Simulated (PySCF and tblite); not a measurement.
Computed ¹H and ¹³C shifts (ppm) of 5 molecules with 5 carbons each, averaged over conformers at 298.15 K: GIAO PBE0/pcSseg-1 on PBE0-D3(BJ)/def2-SVP geometries, unscaled, against TMS (¹H), TMS (¹³C) at the same level; H on other atoms than carbon is left out (PySCF, tblite).

P. ¹H: 9.82 (1H), 2.44 (2H), 2.37 (2H), 1.85 (1H) ¹³C: 203.0 (1C), 85.8 (1C), 75.5 (1C), 47.1 (1C), 13.0 (1C)
Q. ¹H: 6.11 (1H), 5.49 (1H), 5.48 (1H), 2.21 (2H), 2.08 (2H) ¹³C: 144.2 (1C), 125.5 (1C), 123.8 (1C), 33.9 (1C), 17.9 (1C)
R. ¹H: 4.89 (1H), 4.36 (1H), 4.09 (2H), 3.45 (2H), 2.21 (1H) ¹³C: 130.3 (1C), 94.8 (1C), 65.6 (2C), 39.8 (1C)
S. ¹H: 4.28 (1H), 4.11 (2H), 3.55 (2H), 2.05 (1H), 0.88 (1H) ¹³C: 125.5 (1C), 97.2 (1C), 67.2 (2C), 27.3 (1C)
T. ¹H: 6.05 (1H), 5.43 (1H), 5.38 (1H), 2.24 (2H), 1.83 (2H) ¹³C: 145.3 (1C), 131.9 (1C), 123.9 (1C), 35.9 (1C), 30.0 (1C)

The molecules:
1. C₅H₆O, SMILES C#CCCC=O
2. C5H7F3, SMILES C=CCCC(F)(F)F
3. C5H7F3O2, SMILES FC(F)(F)C1COCOC1
4. C₅H₇F₃O₂, SMILES FC(F)(F)C1OCCCO1
5. C5H7N, SMILES C=CCCC#N

Question: Which spectrum belongs to which molecule?

Answer: P is 1; Q is 5; R is 3; S is 4; T is 2.

Assigned:
1. [CH:1]#[C:2][CH2:3][CH2:4][CH:5]=[O:6]: ¹³C: 203.0 (C5), 85.8 (C2), 75.5 (C1), 47.1 (C4), 13.0 (C3) ppm.
2. [CH2:1]=[CH:2][CH2:3][CH2:4][C:5]([F:6])([F:7])[F:8]: ¹³C: 145.3 (C2), 131.9 (C5), 123.9 (C1), 35.9 (C4), 30.0 (C3) ppm.
3. [F:1][C:2]([F:3])([F:4])[CH:5]1[CH2:6][O:7][CH2:8][O:9][CH2:10]1: ¹³C: 130.3 (C2), 94.8 (C8), 65.6 (C6/C10), 39.8 (C5) ppm.
4. [F:1][C:2]([F:3])([F:4])[CH:5]1[O:6][CH2:7][CH2:8][CH2:9][O:10]1: ¹³C: 125.5 (C2), 97.2 (C5), 67.2 (C7/C9), 27.3 (C8) ppm.
5. [CH2:1]=[CH:2][CH2:3][CH2:4][C:5]#[N:6]: ¹³C: 144.2 (C2), 125.5 (C1), 123.8 (C5), 33.9 (C3), 17.9 (C4) ppm.

Unscaled shifts at such levels can be off by 15 ppm or more for ¹³C and 0.8 ppm for ¹H.

For scale, the study of C#CCCC=O took 2.3 min on 1 thread of Arm Neoverse V1 (shared host) (rough), launched as `OMP_NUM_THREADS=1 python ens_run.py task.json out`.
